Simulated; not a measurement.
# Input wanted

C6H6O4Ru: 17 atoms, total charge 0, spin state singlet. As SMILES, `[CH3][Ru]([CH3])(<-[C-]#[O+])(<-[C-]#[O+])(<-[C-]#[O+])<-[C-]#[O+]`. The shape comes from GFN2-xTB, which is rough for such elements, and wasn't checked as a minimum.

```xyz
17

Ru   -0.4368    0.0043   -0.4395
C    -0.4133   -0.0283    1.7626
H    -1.2603   -0.5669    2.1983
H    -0.4344    0.9715    2.2057
H     0.4882   -0.5117    2.1470
C    -0.2227   -0.0183   -2.3282
O     0.0084   -0.0375   -3.4432
C     1.7650    0.0147   -0.3950
H     2.2136    0.5798   -1.2181
H     2.1994   -0.9877   -0.4488
H     2.1449    0.4619    0.5269
C    -2.3282    0.0433   -0.2540
O    -3.4480    0.0716   -0.0487
C    -0.1522    1.8517   -0.2313
O     0.1496    2.9234    0.0096
C    -0.2502   -1.8476   -0.1693
O    -0.0230   -2.9242    0.1258
```

Settings wanted:

| Setting | Value |
| --- | --- |
| basis set | def2-TZVP |
| core potential | def2-TZVP |
| integral approximation | automatic |
| integration grid | 5,4,17 |
| task | gradient |
| method | DFT |
| functional | wB97X |
| dispersion | none |
| reference | RKS |
| relativity | none |
| accuracy | medium |
| threads | 28 |
| start density | atoms |

Question: Give a job that does this.

Answer: One that was run (others would do as well):

run.yaml:
```yaml
crystal:
  periodic: [false, false, false]
  atoms:
    - {symbol: Ru, position_ang: [-0.436760, 0.004290, -0.439450]}
    - {symbol: C, position_ang: [-0.413280, -0.028270, 1.762560]}
    - {symbol: H, position_ang: [-1.260330, -0.566950, 2.198340]}
    - {symbol: H, position_ang: [-0.434390, 0.971480, 2.205740]}
    - {symbol: H, position_ang: [0.488210, -0.511700, 2.146980]}
    - {symbol: C, position_ang: [-0.222680, -0.018270, -2.328180]}
    - {symbol: O, position_ang: [0.008420, -0.037510, -3.443150]}
    - {symbol: C, position_ang: [1.765010, 0.014750, -0.394990]}
    - {symbol: H, position_ang: [2.213560, 0.579810, -1.218070]}
    - {symbol: H, position_ang: [2.199370, -0.987730, -0.448760]}
    - {symbol: H, position_ang: [2.144920, 0.461900, 0.526900]}
    - {symbol: C, position_ang: [-2.328200, 0.043350, -0.254050]}
    - {symbol: O, position_ang: [-3.448020, 0.071580, -0.048670]}
    - {symbol: C, position_ang: [-0.152250, 1.851680, -0.231330]}
    - {symbol: O, position_ang: [0.149580, 2.923370, 0.009640]}
    - {symbol: C, position_ang: [-0.250180, -1.847620, -0.169330]}
    - {symbol: O, position_ang: [-0.022960, -2.924160, 0.125830]}
basis:
  gaussian:
    orbitals: def2-TZVP
    final_grid: {core_spheres: 5, valence_spheres: 4, degree: 17}
hamiltonian:
  xc: {name: wB97X}
output: {forces: true}
```

```bash
$ dft run run.yaml --threads 28 --pin off --max-ram 55680MiB --events-out events.jsonl --progress --plain --runs-dir runs
```

Calculated total energy: -628.20728 Eh, largest force 2.405 eV/Å. The shape isn't stationary at this level (largest force 2.4 eV/Å).

Time and hardware: the run behind this (17 atoms in its input) took 6.3 s (wall time) on 28 threads of Arm Neoverse N1. The program was a development build.
